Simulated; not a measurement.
Consider the ligand exchange at the Al–N bond: `C[S][Al]([NH2])[F]` + HCl → `C[S][Al]([F])[Cl]` + NH₃.

Isolated molecules relaxed with PBE0-D4/def2-TZVP; ΔE leaves out vibrations. CCSD(T)/CBS is the MP2 limit (def2-TZVPP, def2-QZVPP) plus CCSD(T) − MP2 in def2-TZVPP, frozen cores. This one scheme is used for every species. One conformer a species, not always the lowest.

```json
{"species": "`C[S][Al]([NH2])[F]`", "CCSD/CBS(def2) energy (Eh)": "-835.48002"}
{"species": "HCl", "CCSD/CBS(def2) energy (Eh)": "-460.37334"}
{"species": "`C[S][Al]([F])[Cl]`", "CCSD/CBS(def2) energy (Eh)": "-1239.37905"}
{"species": "NH₃", "CCSD/CBS(def2) energy (Eh)": "-56.50119"}
```

(1) Work out ΔE.

Largest T1 diagnostic among the species: 0.011.

Results:

(1) ΔE = (-1239.37905) + (-56.50119) − (-835.48002) − (-460.37334) = -0.02688 Eh = -0.73 eV. CCSD(T)/CBS gives -0.74 eV.

In def2-TZVPP, CCSD(T) changes the Hartree–Fock value by +0.07 eV (the triples alone add −0.00 eV) and MP2 changes it by +0.05 eV.

Wall-clock times of runs on species here: CCSD(T)/def2-TZVPP single point (4 runs), 0.25 s to 2.1 min each. They ran on 2 to 4 threads of AMD EPYC 7R13 or Arm Neoverse V2 (where recorded). Some shared hosts; development build.
